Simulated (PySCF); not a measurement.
C₆H₉Br.
InChI=1S/C6H9Br/c7-6-3-4-1-5(6)2-4/h4-6H,1-3H2/t4-,5+,6-/m1/s1

Linear response at B3LYP/def2-SVPD (PySCF, frozen core in the response, non-relativistic). Isolated species at its PBE0-D3(BJ)/def2-SVP geometry, gas phase. The B3LYP/def2-SVPD calculation is non-relativistic and has no spin–orbit coupling, an omission that weighs most on bromine.

Static isotropic polarisability: 87.74 au (13.00 Å³), principal values 78.1, 80.8, 104.3 au.

What is the polarisability at 1064 nm and at the sodium D line?

88.44 au at 1064 nm (+0.8 %), 90.08 au at 589.3 nm (+2.7 %). The rise at 589.3 nm is 3.35 times that at 1064 nm; a pure ω² law gives 3.26. The lowest singlet lies at 207 nm, shorter than both wavelengths.

What is the isotropic C6 coefficient between two such molecules, C6 = (3/π)∫α(iω)² dω?

3193 au (Eh·bohr⁶) by a ten-point quadrature over imaginary frequencies, which is 1910 eV·Å⁶ or 184 J·nm⁶/mol.

Which effective excitation energy ω̄ makes London's formula C6 = (3/4)α²ω̄ exact here?

ω̄ = 4·C6/(3α²) = 0.553 Eh = 15.0 eV. A one-pole form α(ω) = α/(1 − ω²/ω̄²) fitted to the 1064 nm value gives 13.1 eV.

How many electrons N does the Slater–Kirkwood formula C6 = (3/4)·√N·α^(3/2) need to give this C6?

N = (4·C6/3)²/α³ = 26.8; the species has 80 electrons in all.

How anisotropic is the static polarisability, by Δα² = ½[(α1 − α2)² + (α2 − α3)² + (α3 − α1)²]?

Δα = 24.9 au, or 0.28 of the isotropic value.

The lowest 6 singlets have (eV, f): 6.00, 0.002; 6.07, 0.001; 7.04, 0.031; 7.12, 0.027; 7.49, 0.009; 7.58, 0.020. What share of the static polarisability do they carry in the sum over states α = Σ f/ω²?

1.29 au, 1.5 % of α; the largest term, 0.46 au, is that of the state at 7.04 eV. Their oscillator strengths add up to 0.09. Higher states carry the rest.

Hardware: an Intel Xeon Platinum 8259CL at 2.50 GHz with one thread, on a shared host. Cost: 90 s wall, 1.0 GiB resident at most. This is the whole response run at B3LYP/def2-SVPD, SCF included.
